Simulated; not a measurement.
**Nudged elastic band run: Cl2FH7NOSiTa**

input.yaml

```yaml
crystal:
  periodic: [false, false, false]
  atoms:
    - { symbol: Ta, position_ang: [-0.366851, -0.563222, -0.255404] }
    - { symbol: Cl, position_ang: [1.93323, -0.880877, -0.55587] }
    - { symbol: Cl, position_ang: [-0.052081, -0.145805, 2.061492] }
    - { symbol: O, position_ang: [-0.727152, -0.80442, -2.090555] }
    - { symbol: H, position_ang: [-0.852269, -0.962808, -3.03824] }
    - { symbol: "N", position_ang: [-1.001051, 1.29524, -0.3926] }
    - { symbol: H, position_ang: [-1.027726, 1.947672, 0.397551] }
    - { symbol: H, position_ang: [-1.344555, 1.717479, -1.260384] }
    - { symbol: F, position_ang: [-1.594518, -1.929295, 0.216955] }
    - { symbol: Si, position_ang: [1.767236, 3.159416, 2.171865] }
    - { symbol: H, position_ang: [1.754994, 2.571805, 3.553517] }
    - { symbol: H, position_ang: [2.477721, 4.486768, 2.196288] }
    - { symbol: H, position_ang: [0.351595, 3.394963, 1.711861] }
    - { symbol: H, position_ang: [2.461428, 2.238983, 1.211625] }
basis:
  gaussian: { orbitals: def2-SVP }
hamiltonian:
  xc: pbe
neb:
  order_check: false
  images: 5
  f_tol: 0.03
  max_iterations: 60
  final_atoms:
    - { symbol: Ta, position_ang: [-0.79501184, 0.31711993, 0.60603303] }
    - { symbol: Cl, position_ang: [3.43179769, 0.80614328, -1.35941231] }
    - { symbol: Cl, position_ang: [-1.94897162, 1.00060375, 2.56395843] }
    - { symbol: O, position_ang: [0.47973952, -0.01489855, -0.72694957] }
    - { symbol: H, position_ang: [1.37513279, 0.07350846, -1.13421385] }
    - { symbol: "N", position_ang: [-1.90437406, 1.49284485, -0.52782906] }
    - { symbol: H, position_ang: [-2.80077527, 1.89305806, -0.2274396] }
    - { symbol: H, position_ang: [-1.79068491, 1.57939723, -1.54448789] }
    - { symbol: F, position_ang: [-1.04838764, -1.51027962, 1.07967838] }
    - { symbol: Si, position_ang: [1.08968316, 1.85674246, 1.70730283] }
    - { symbol: H, position_ang: [1.85345771, 1.04904029, 2.73403758] }
    - { symbol: H, position_ang: [2.17167886, 2.30968203, 0.71892727] }
    - { symbol: H, position_ang: [0.6360027, 3.13160927, 2.36941109] }
    - { symbol: H, position_ang: [3.03071391, 1.54132757, -0.33091534] }
  initial_path:
    images:
      - { positions_ang: [[-0.366851, -0.563222, -0.255404], [1.93323, -0.880877, -0.55587], [-0.052081, -0.145805, 2.061492], [-0.727152, -0.80442, -2.090555], [-0.852269, -0.962808, -3.03824], [-1.001051, 1.29524, -0.3926], [-1.027726, 1.947672, 0.397551], [-1.344555, 1.717479, -1.260384], [-1.594518, -1.929295, 0.216955], [1.767236, 3.159416, 2.171865], [1.754994, 2.571805, 3.553517], [2.477721, 4.486768, 2.196288], [0.351595, 3.394963, 1.711861], [2.461428, 2.238983, 1.211625]] }
      - { positions_ang: [[-0.255764, -0.38112678, -0.1456381], [2.21723874, -0.61935909, -0.35070699], [-0.04026276, -0.04980176, 2.22056244], [-0.50058905, -0.58530802, -2.0409905], [-0.80269024, -0.92826855, -2.76855293], [-1.02110361, 1.48997255, -0.2755579], [-1.22132999, 2.04418489, 0.52929641], [-1.23576211, 1.96239038, -1.15103766], [-1.41121314, -1.83854123, 0.20688505], [1.49165036, 2.86848649, 1.93494377], [1.62164076, 2.34966476, 3.30502755], [2.34583308, 3.93879838, 1.71102836], [0.19522726, 3.35974976, 1.65581995], [2.3971257, 1.91505723, 1.09702155]] }
      - { positions_ang: [[-0.14467699, -0.19903155, -0.0358722], [2.50124748, -0.35784119, -0.14554399], [-0.02844451, 0.04620147, 2.37963287], [-0.2740261, -0.36619604, -1.99142601], [-0.75311149, -0.8937291, -2.49886586], [-1.04115622, 1.68470509, -0.1585158], [-1.41493398, 2.14069778, 0.66104183], [-1.12696922, 2.20730176, -1.04169132], [-1.22790829, -1.74778746, 0.19681511], [1.21606471, 2.57755698, 1.69802254], [1.48828753, 2.12752452, 3.0565381], [2.21394516, 3.39082876, 1.22576871], [0.03885953, 3.32453651, 1.59977891], [2.3328234, 1.59113146, 0.98241809]] }
      - { positions_ang: [[-0.03358999, -0.01693633, 0.07389371], [2.78525622, -0.09632328, 0.05961902], [-0.01662627, 0.14220471, 2.53870331], [-0.04746315, -0.14708406, -1.94186151], [-0.70353273, -0.85918966, -2.22917879], [-1.06120883, 1.87943764, -0.0414737], [-1.60853797, 2.23721067, 0.79278724], [-1.01817634, 2.45221315, -0.93234497], [-1.04460343, -1.65703368, 0.18674516], [0.94047907, 2.28662748, 1.46110132], [1.35493429, 1.90538428, 2.80804866], [2.08205724, 2.84285914, 0.74050907], [-0.11750821, 3.28932327, 1.54373786], [2.2685211, 1.26720568, 0.86781464]] }
      - { positions_ang: [[-0.28739727, 0.09441576, 0.25127348], [3.00077004, 0.2044989, -0.41339143], [-0.66074138, 0.42833772, 2.54712168], [0.12827107, -0.10302223, -1.53689087], [-0.01064423, -0.54829028, -1.86419048], [-1.34226391, 1.75057337, -0.20359215], [-2.00595041, 2.12249313, 0.45271163], [-1.27567919, 2.16127451, -1.13639261], [-1.04586483, -1.60811566, 0.48438956], [0.99021377, 2.14333247, 1.54316849], [1.52110876, 1.61993628, 2.7833783], [2.11193112, 2.66513344, 0.73331514], [0.13366209, 3.23675194, 1.81896227], [2.52258537, 1.35857965, 0.46823798]] }
      - { positions_ang: [[-0.54120455, 0.20576784, 0.42865326], [3.21628386, 0.50532109, -0.88640187], [-1.3048565, 0.71447074, 2.55554006], [0.30400529, -0.05896039, -1.13192022], [0.68224428, -0.23739091, -1.49920216], [-1.62331898, 1.62170911, -0.3657106], [-2.40336284, 2.0077756, 0.11263601], [-1.53318205, 1.87033587, -1.34044025], [-1.04712624, -1.55919764, 0.78203397], [1.03994846, 2.00003747, 1.62523566], [1.68728323, 1.33448829, 2.75870794], [2.14180499, 2.48740773, 0.7261212], [0.3848324, 3.18418061, 2.09418668], [2.77664964, 1.44995361, 0.06866132]] }
      - { positions_ang: [[-0.79501184, 0.31711993, 0.60603303], [3.43179769, 0.80614328, -1.35941231], [-1.94897162, 1.00060375, 2.56395843], [0.47973952, -0.01489855, -0.72694957], [1.37513279, 0.07350846, -1.13421385], [-1.90437406, 1.49284485, -0.52782906], [-2.80077527, 1.89305806, -0.2274396], [-1.79068491, 1.57939723, -1.54448789], [-1.04838764, -1.51027962, 1.07967838], [1.08968316, 1.85674246, 1.70730283], [1.85345771, 1.04904029, 2.73403758], [2.17167886, 2.30968203, 0.71892727], [0.6360027, 3.13160927, 2.36941109], [3.03071391, 1.54132757, -0.33091534]] }
```

Run as:

```bash
$ dft run input.yaml --threads 4 --pin off --max-ram 5120MiB --backend cpu --events-out ev --progress --plain --runs-dir out
```

Output, in part (warnings, iteration lines):

```
WARN: NEB end point (image 0): max|allowed force component| = 3.120e-2 eV/Å (the criterion of neb.relax_end_points is 1.000e-2). That is over neb.f_tol: it is no minimum, so the barrier can be far off. Relax it first
NEB end point (image 6): max|allowed force component| = 2.081e-2 eV/Å (the criterion of neb.relax_end_points is 1.000e-2)
NEB iter   1: max|band force component| = 8.107e1 eV/Å  barrier→ = 16.3430 eV  barrier← = 15.1153 eV  Δτ_max = 0.2000 Å  (333 SCF iters)
NEB iter   2: max|band force component| = 1.596e1 eV/Å  barrier→ = 3.8505 eV  barrier← = 2.6228 eV  Δτ_max = 0.2000 Å  (196 SCF iters)
NEB iter   3: max|band force component| = 1.007e1 eV/Å  barrier→ = 2.9666 eV  barrier← = 1.7389 eV  Δτ_max = 0.2000 Å  (186 SCF iters)
NEB iter   4: max|band force component| = 5.147e0 eV/Å  barrier→ = 2.5901 eV  barrier← = 1.3624 eV  Δτ_max = 0.2000 Å  (186 SCF iters)
NEB iter   5: max|band force component| = 1.647e0 eV/Å  barrier→ = 2.3288 eV  barrier← = 1.1010 eV  Δτ_max = 0.2000 Å  (199 SCF iters)
NEB iter   6: max|band force component| = 9.482e-1 eV/Å  barrier→ = 2.1087 eV  barrier← = 0.8810 eV  Δτ_max = 0.1971 Å  (186 SCF iters)
NEB iter   7: max|band force component| = 6.184e-1 eV/Å  barrier→ = 1.9878 eV  barrier← = 0.7601 eV  Δτ_max = 0.2000 Å  (179 SCF iters)
NEB iter   8: max|band force component| = 1.966e0 eV/Å  barrier→ = 1.8482 eV  barrier← = 0.6205 eV  Δτ_max = 0.0999 Å  (179 SCF iters)
NEB iter   9: max|band force component| = 8.145e-1 eV/Å  barrier→ = 1.7457 eV  barrier← = 0.5180 eV  Δτ_max = 0.2000 Å  (184 SCF iters)
NEB iter  10: max|band force component| = 8.737e-1 eV/Å  barrier→ = 1.5874 eV  barrier← = 0.3597 eV  Δτ_max = 0.1013 Å  (179 SCF iters)
NEB iter  11: max|band force component| = 7.628e-1 eV/Å  barrier→ = 1.5540 eV  barrier← = 0.3263 eV  Δτ_max = 0.1010 Å  (167 SCF iters)
NEB iter  12: max|band force component| = 5.472e-1 eV/Å  barrier→ = 1.5328 eV  barrier← = 0.3051 eV  Δτ_max = 0.1004 Å  (174 SCF iters)
NEB iter  13: max|band force component| = 4.998e-1 eV/Å  barrier→ = 1.5217 eV  barrier← = 0.2940 eV  CI = image 4  Δτ_max = 0.1027 Å  (177 SCF iters)
NEB iter  14: max|band force component| = 1.388e0 eV/Å  barrier→ = 1.5253 eV  barrier← = 0.2976 eV  CI = image 4  Δτ_max = 0.0501 Å  (177 SCF iters)
NEB iter  15: max|band force component| = 4.253e-1 eV/Å  barrier→ = 1.5274 eV  barrier← = 0.2997 eV  CI = image 4  Δτ_max = 0.1004 Å  (165 SCF iters)
NEB iter  16: max|band force component| = 2.399e-1 eV/Å  barrier→ = 1.5327 eV  barrier← = 0.3050 eV  CI = image 4  Δτ_max = 0.1001 Å  (162 SCF iters)
NEB iter  17: max|band force component| = 2.570e-1 eV/Å  barrier→ = 1.5301 eV  barrier← = 0.3024 eV  CI = image 4  Δτ_max = 0.1000 Å  (164 SCF iters)
NEB iter  18: max|band force component| = 3.736e-1 eV/Å  barrier→ = 1.5303 eV  barrier← = 0.3025 eV  CI = image 4  Δτ_max = 0.0998 Å  (165 SCF iters)
NEB iter  19: max|band force component| = 3.125e-1 eV/Å  barrier→ = 1.5229 eV  barrier← = 0.2951 eV  CI = image 4  Δτ_max = 0.2000 Å  (164 SCF iters)
NEB iter  20: max|band force component| = 7.304e-1 eV/Å  barrier→ = 1.5093 eV  barrier← = 0.2816 eV  CI = image 4  Δτ_max = 0.1015 Å  (179 SCF iters)
NEB iter  21: max|band force component| = 1.896e-1 eV/Å  barrier→ = 1.5104 eV  barrier← = 0.2826 eV  CI = image 4  Δτ_max = 0.2000 Å  (171 SCF iters)
NEB iter  22: max|band force component| = 9.397e-1 eV/Å  barrier→ = 1.5052 eV  barrier← = 0.2774 eV  CI = image 4  Δτ_max = 0.1017 Å  (176 SCF iters)
NEB iter  23: max|band force component| = 2.003e-1 eV/Å  barrier→ = 1.4932 eV  barrier← = 0.2655 eV  CI = image 4  Δτ_max = 0.2000 Å  (164 SCF iters)
NEB iter  24: max|band force component| = 7.088e-1 eV/Å  barrier→ = 1.4910 eV  barrier← = 0.2632 eV  CI = image 4  Δτ_max = 0.1014 Å  (167 SCF iters)
NEB iter  25: max|band force component| = 2.161e-1 eV/Å  barrier→ = 1.4824 eV  barrier← = 0.2547 eV  CI = image 4  Δτ_max = 0.2000 Å  (161 SCF iters)
NEB iter  26: max|band force component| = 1.319e0 eV/Å  barrier→ = 1.5011 eV  barrier← = 0.2734 eV  CI = image 5  Δτ_max = 0.1005 Å  (168 SCF iters)
NEB iter  27: max|band force component| = 1.172e0 eV/Å  barrier→ = 1.5011 eV  barrier← = 0.2733 eV  CI = image 4  Δτ_max = 0.1000 Å  (172 SCF iters)
NEB iter  28: max|band force component| = 3.895e-1 eV/Å  barrier→ = 1.4759 eV  barrier← = 0.2482 eV  CI = image 4  Δτ_max = 0.1893 Å  (162 SCF iters)
NEB iter  29: max|band force component| = 1.641e-1 eV/Å  barrier→ = 1.4822 eV  barrier← = 0.2544 eV  CI = image 4  Δτ_max = 0.2000 Å  (171 SCF iters)
NEB iter  30: max|band force component| = 9.536e-1 eV/Å  barrier→ = 1.4676 eV  barrier← = 0.2399 eV  CI = image 4  Δτ_max = 0.0996 Å  (176 SCF iters)
NEB iter  31: max|band force component| = 1.654e-1 eV/Å  barrier→ = 1.4706 eV  barrier← = 0.2429 eV  CI = image 4  Δτ_max = 0.1446 Å  (165 SCF iters)
NEB iter  32: max|band force component| = 1.255e-1 eV/Å  barrier→ = 1.4640 eV  barrier← = 0.2363 eV  CI = image 4  Δτ_max = 0.0909 Å  (162 SCF iters)
NEB iter  33: max|band force component| = 9.852e-2 eV/Å  barrier→ = 1.4612 eV  barrier← = 0.2335 eV  CI = image 4  Δτ_max = 0.0455 Å  (163 SCF iters)
NEB iter  34: max|band force component| = 1.803e-1 eV/Å  barrier→ = 1.4573 eV  barrier← = 0.2296 eV  CI = image 4  Δτ_max = 0.0228 Å  (164 SCF iters)
NEB iter  35: max|band force component| = 1.003e-1 eV/Å  barrier→ = 1.4559 eV  barrier← = 0.2282 eV  CI = image 4  Δτ_max = 0.0228 Å  (167 SCF iters)
NEB iter  36: max|band force component| = 1.132e-1 eV/Å  barrier→ = 1.4542 eV  barrier← = 0.2265 eV  CI = image 4  Δτ_max = 0.0114 Å  (163 SCF iters)
NEB iter  37: max|band force component| = 8.388e-2 eV/Å  barrier→ = 1.4533 eV  barrier← = 0.2255 eV  CI = image 4  Δτ_max = 0.0114 Å  (171 SCF iters)
NEB iter  38: max|band force component| = 8.149e-2 eV/Å  barrier→ = 1.4523 eV  barrier← = 0.2246 eV  CI = image 4  Δτ_max = 0.0114 Å  (170 SCF iters)
NEB iter  39: max|band force component| = 8.148e-2 eV/Å  barrier→ = 1.4515 eV  barrier← = 0.2238 eV  CI = image 4  Δτ_max = 0.0115 Å  (171 SCF iters)
NEB iter  40: max|band force component| = 8.341e-2 eV/Å  barrier→ = 1.4507 eV  barrier← = 0.2230 eV  CI = image 4  Δτ_max = 0.0114 Å  (169 SCF iters)
NEB iter  41: max|band force component| = 8.326e-2 eV/Å  barrier→ = 1.4500 eV  barrier← = 0.2223 eV  CI = image 4  Δτ_max = 0.0114 Å  (169 SCF iters)
NEB iter  42: max|band force component| = 9.444e-2 eV/Å  barrier→ = 1.4491 eV  barrier← = 0.2214 eV  CI = image 4  Δτ_max = 0.0114 Å  (168 SCF iters)
NEB iter  43: max|band force component| = 9.868e-2 eV/Å  barrier→ = 1.4483 eV  barrier← = 0.2206 eV  CI = image 4  Δτ_max = 0.0227 Å  (170 SCF iters)
NEB iter  44: max|band force component| = 9.470e-2 eV/Å  barrier→ = 1.4462 eV  barrier← = 0.2185 eV  CI = image 4  Δτ_max = 0.0454 Å  (167 SCF iters)
NEB iter  45: max|band force component| = 8.977e-2 eV/Å  barrier→ = 1.4423 eV  barrier← = 0.2146 eV  CI = image 4  Δτ_max = 0.0454 Å  (165 SCF iters)
NEB iter  46: max|band force component| = 1.167e-1 eV/Å  barrier→ = 1.4396 eV  barrier← = 0.2118 eV  CI = image 4  Δτ_max = 0.0454 Å  (164 SCF iters)
NEB iter  47: max|band force component| = 1.204e-1 eV/Å  barrier→ = 1.4374 eV  barrier← = 0.2097 eV  CI = image 4  Δτ_max = 0.0916 Å  (164 SCF iters)
NEB iter  48: max|band force component| = 1.516e-1 eV/Å  barrier→ = 1.4346 eV  barrier← = 0.2068 eV  CI = image 4  Δτ_max = 0.0455 Å  (170 SCF iters)
NEB iter  49: max|band force component| = 8.816e-2 eV/Å  barrier→ = 1.4338 eV  barrier← = 0.2061 eV  CI = image 4  Δτ_max = 0.0911 Å  (163 SCF iters)
NEB iter  50: max|band force component| = 9.941e-2 eV/Å  barrier→ = 1.4326 eV  barrier← = 0.2049 eV  CI = image 4  Δτ_max = 0.0454 Å  (165 SCF iters)
NEB iter  51: max|band force component| = 6.887e-2 eV/Å  barrier→ = 1.4316 eV  barrier← = 0.2039 eV  CI = image 4  Δτ_max = 0.0455 Å  (167 SCF iters)
NEB iter  52: max|band force component| = 9.122e-2 eV/Å  barrier→ = 1.4312 eV  barrier← = 0.2035 eV  CI = image 4  Δτ_max = 0.0228 Å  (167 SCF iters)
NEB iter  53: max|band force component| = 7.351e-2 eV/Å  barrier→ = 1.4310 eV  barrier← = 0.2033 eV  CI = image 4  Δτ_max = 0.0227 Å  (169 SCF iters)
NEB iter  54: max|band force component| = 5.423e-2 eV/Å  barrier→ = 1.4309 eV  barrier← = 0.2032 eV  CI = image 4  Δτ_max = 0.0227 Å  (166 SCF iters)
NEB iter  55: max|band force component| = 7.279e-2 eV/Å  barrier→ = 1.4309 eV  barrier← = 0.2032 eV  CI = image 4  Δτ_max = 0.0114 Å  (167 SCF iters)
NEB iter  56: max|band force component| = 5.235e-2 eV/Å  barrier→ = 1.4310 eV  barrier← = 0.2032 eV  CI = image 4  Δτ_max = 0.0114 Å  (168 SCF iters)
NEB iter  57: max|band force component| = 4.781e-2 eV/Å  barrier→ = 1.4310 eV  barrier← = 0.2033 eV  CI = image 4  Δτ_max = 0.0114 Å  (170 SCF iters)
NEB iter  58: max|band force component| = 4.708e-2 eV/Å  barrier→ = 1.4310 eV  barrier← = 0.2033 eV  CI = image 4  Δτ_max = 0.0114 Å  (167 SCF iters)
NEB iter  59: max|band force component| = 7.307e-2 eV/Å  barrier→ = 1.4311 eV  barrier← = 0.2033 eV  CI = image 4  Δτ_max = 0.0057 Å  (170 SCF iters)
NEB iter  60: max|band force component| = 4.440e-2 eV/Å  barrier→ = 1.4311 eV  barrier← = 0.2033 eV  CI = image 4  Δτ_max = 0.0114 Å  (171 SCF iters)
Error: NEB band did not converge after 60 iterations: max|band force component| = 4.44e-2 eV/Å (threshold 3.0e-2); raise `neb.max_iterations` in a new run, which can start from the last band evaluated (`neb.initial_path`, with `crystal.atoms` and `neb.final_atoms` set to its first and last images), …
```

It did not converge within its limit. The band didn't meet its force threshold, so its energies are provisional: the largest band force was still 0.04 eV/Å, and over the last iterations the top stayed at 1.43 eV. Neighbouring images lie up to 2.9 Å apart, so the band is torn or far too coarse. The orbitals stay closed-shell, which can raise the energy where a bond breaks towards radicals; this wasn't checked here.

Final band (atoms are numbered from 1 in the order of the input):

```json
{"image": "0", "path coordinate (Å)": "0.00", "energy (eV)": "0.00", "Ta1–Cl2 (Å)": "2.34", "Si10–H14 (Å)": "1.50", "Ta1–Si10 (Å)": "4.93"}
{"image": "1", "path coordinate (Å)": "2.87", "energy (eV)": "0.00", "Ta1–Cl2 (Å)": "2.33", "Si10–H14 (Å)": "1.50", "Ta1–Si10 (Å)": "4.71"}
{"image": "2", "path coordinate (Å)": "5.73", "energy (eV)": "0.05", "Ta1–Cl2 (Å)": "2.35", "Si10–H14 (Å)": "1.50", "Ta1–Si10 (Å)": "4.28"}
{"image": "3", "path coordinate (Å)": "8.60", "energy (eV)": "0.59", "Ta1–Cl2 (Å)": "2.47", "Si10–H14 (Å)": "1.53", "Ta1–Si10 (Å)": "3.32"}
{"image": "4", "path coordinate (Å)": "11.46", "energy (eV)": "1.43", "Ta1–Cl2 (Å)": "3.92", "Si10–H14 (Å)": "2.80", "Ta1–Si10 (Å)": "2.68"}
{"image": "5", "path coordinate (Å)": "13.51", "energy (eV)": "1.31", "Ta1–Cl2 (Å)": "4.35", "Si10–H14 (Å)": "2.71", "Ta1–Si10 (Å)": "2.68"}
{"image": "6", "path coordinate (Å)": "15.55", "energy (eV)": "1.23", "Ta1–Cl2 (Å)": "4.69", "Si10–H14 (Å)": "2.83", "Ta1–Si10 (Å)": "2.67"}
```

Run time: 15 min on 4 threads of Arm Neoverse V1 (shared host), peak memory 0.26 GiB.
